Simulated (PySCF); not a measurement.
One of the candidates below gave these computed data.

All candidates are C6H8F4.

| technique | computed result |
| --- | --- |
| Dipole | 2.37 D [B3LYP/def2-SVPD] |
| Polarisability | 79.0 au [B3LYP/def2-SVPD] |
| Valence photoelectron | vertical ionisation energy: 9.69 eV [ΔSCF B3LYP/def2-SVPD] |
| Triplet | lowest triplet excitation (Tamm–Dancoff): 4.41 eV [TDA B3LYP/def2-SVPD] |
| NMR, other nuclei | isotropic shieldings of nuclei other than C and H, by class: 262 (3 F), 434 (1 F) ppm [GIAO CAM-B3LYP/pcSseg-1] |
| UV, first state | lowest singlet excitation: 6.80 eV (182 nm, f = 0.007) [TDDFT B3LYP/def2-SVPD] |
| 13C NMR | chemical shifts (computed TMS as zero) by class: 139.0 (1 C), 136.5 (1 C), 133.8 (1 C), 83.9 (1 C), 39.0 (1 C), 29.1 (1 C) ppm [GIAO CAM-B3LYP/pcSseg-1] |
| Rotational structure | rotational constants A, B, C: 3.600, 0.413, 0.405 GHz [PBE0-D3(BJ)/def2-SVP] |

The electronic properties come from PySCF, for the isolated species, density fitting. Levels stand in brackets. Isolated species at its PBE0-D3(BJ)/def2-SVP geometry (one conformer only). NMR classes are plain means over equivalent atoms (diastereotopic ones count apart unless rotation or inversion swaps them), as if these changed places fast.

**Question.** Which candidate is it?
A. `FC[C@@H]1CC[C@@H]1C(F)(F)F`
B. `FC/C=C/CCC(F)(F)F`
C. `FC(F)[C@@H]1[C@H](F)CC[C@@H]1F`
D. `FC(F)[C@H]1[C@H](F)CC[C@@H]1F`

**Answer.** B. It is `FC/C=C/CCC(F)(F)F`. Numbering: `[F:1][CH2:2]/[CH:3]=[CH:4]/[CH2:5][CH2:6][C:7]([F:8])([F:9])[F:10]`. Its formula, C6H8F4, gives 1 degree of unsaturation: 0 rings and 1 π bond in the structure found. 6 carbons fall into 6 classes; from least to most shielded: alkene CH carbon [C3] (139.0 ppm), alkene CH carbon [C4] (136.5 ppm), CF3 carbon [C7] (133.8 ppm), sp3 C–F carbon [C2] (83.9 ppm), chain CH2 carbon [C6] (39.0 ppm), allylic carbon [C5] (29.1 ppm). The other shieldings belong to: 262 ppm, fluorine of a CF3 group [F8/F9/F10]; 434 ppm, alkyl fluorine [F1]. The first electron is taken from the HOMO, whose largest Löwdin shares are 0.34 on an alkene CH carbon, 0.33 on an alkene CH carbon, 0.08 on the sp3 C–F carbon and 0.07 on the allylic carbon. The optimised geometry has point group C1 and is an asymmetric top.

The others, at the same levels:
- `FC(F)[C@H]1[C@H](F)CC[C@@H]1F` fails: it has 4 carbon classes against 6; its computed 13C shifts are 120.4 (1 C), 95.1 (2 C), 61.7 (1 C), 33.5 (2 C) ppm, lowest singlet excitation is 8.57 eV (145 nm, f = 0.012) (against 6.80 eV) and vertical ionisation energy is 11.22 eV (against 9.69 eV).
- `FC[C@@H]1CC[C@@H]1C(F)(F)F` fails: its computed 13C shifts are 136.1 (1 C), 86.5 (1 C), 41.3 (1 C), 36.3 (1 C), 27.2 (1 C), 20.2 (1 C) ppm, lowest singlet excitation is 8.05 eV (154 nm, f = 0.005) (against 6.80 eV) and vertical ionisation energy is 10.99 eV (against 9.69 eV).
- `FC(F)[C@@H]1[C@H](F)CC[C@@H]1F` fails: it has 4 carbon classes against 6; its computed 13C shifts are 120.2 (1 C), 96.6 (2 C), 58.4 (1 C), 34.3 (2 C) ppm, lowest singlet excitation is 8.29 eV (150 nm, f = 0.006) (against 6.80 eV) and vertical ionisation energy is 11.38 eV (against 9.69 eV).

Each candidate is one conformer, not necessarily the lowest. Dipoles, sizes and rotational constants follow the conformer. The torsions of the flexible species, by atom-mapped SMILES:
- `[F:1][CH2:2]/[CH:3]=[CH:4]/[CH2:5][CH2:6][C:7]([F:8])([F:9])[F:10]`: F1–C2–C3–C4 1°, C3–C4–C5–C6 119°, C4–C5–C6–C7 179°, C5–C6–C7–F8 60°
- `[F:1][CH2:2][C@@H:3]1[CH2:4][CH2:5][C@@H:6]1[C:7]([F:8])([F:9])[F:10]`: F1–C2–C3–C4 -67°, C5–C6–C7–F8 72°

The conformers of `FC(F)[C@H]1[C@H](F)CC[C@@H]1F` and `FC(F)[C@@H]1[C@H](F)CC[C@@H]1F` aren't listed.

Wall time of the runs with 18 atoms in the input: CAM-B3LYP/pcSseg-1 NMR shielding (4 runs), 33 to 84 s each; PBE0-D3(BJ)/def2-SVP geometry optimisation, 4 min; TDDFT B3LYP/def2-SVPD (4 runs), 4.2 to 14 min each. They ran on one thread of Arm Neoverse N1 or Intel Xeon 6975P-C. The times give a sense of scale, and aren't a controlled comparison. The hosts were shared with other jobs.
